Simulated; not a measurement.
C₃H₁₀Ti⁺, that is TiHMe3 with one electron fewer. Charge 1, multiplicity 2. Geometry PBE0-D4/def2-SVP, that of the neutral singlet; atoms count from 1.

```xyz
14

Ti    0.457   -0.136   -0.075
H     2.066   -0.644   -0.370
C     0.204    0.086    1.938
H     1.107   -0.373    2.385
H    -0.692   -0.438    2.313
H     0.161    1.150    2.225
C    -0.804   -1.571   -0.797
H    -0.262   -2.060   -1.629
H    -1.750   -1.150   -1.178
H    -1.021   -2.321   -0.017
C     0.149    1.626   -1.056
H    -0.442    1.468   -1.975
H     1.163    1.971   -1.335
H    -0.335    2.393   -0.429
```

Problem. Estimate the Mulliken populations from the PBE0/def2-TZVP orbitals of the program.

Solution. 
| atom | charge (e) | spin (α − β) | d electrons |
| --- | --- | --- | --- |
| Ti1 | 0.76 | 0.18 | 2.11 |
| H2 | 0.00 | 0.01 | – |
| C3 | -0.54 | 0.32 | – |
| H4 | 0.22 | 0.00 | – |
| H5 | 0.21 | 0.00 | – |
| H6 | 0.21 | 0.00 | – |
| C7 | -0.56 | 0.23 | – |
| H8 | 0.21 | 0.00 | – |
| H9 | 0.20 | 0.00 | – |
| H10 | 0.21 | 0.01 | – |
| C11 | -0.55 | 0.26 | – |
| H12 | 0.20 | -0.01 | – |
| H13 | 0.22 | 0.00 | – |
| H14 | 0.20 | 0.00 | – |
Mulliken values depend strongly on the basis.

Problem. Where does the spin sit?

Solution. Summed by element: Ti 0.18, H 0.01, C 0.81, of 1 unpaired in all. Largest on single atoms: C3 0.32, C11 0.26, C7 0.23.

Problem. And the Mayer bond orders between heavy atoms (over 0.3)?

Solution. Ti1–C3 0.83 (2.04 Å); Ti1–C7 0.95 (2.04 Å); Ti1–C11 0.93 (2.04 Å).
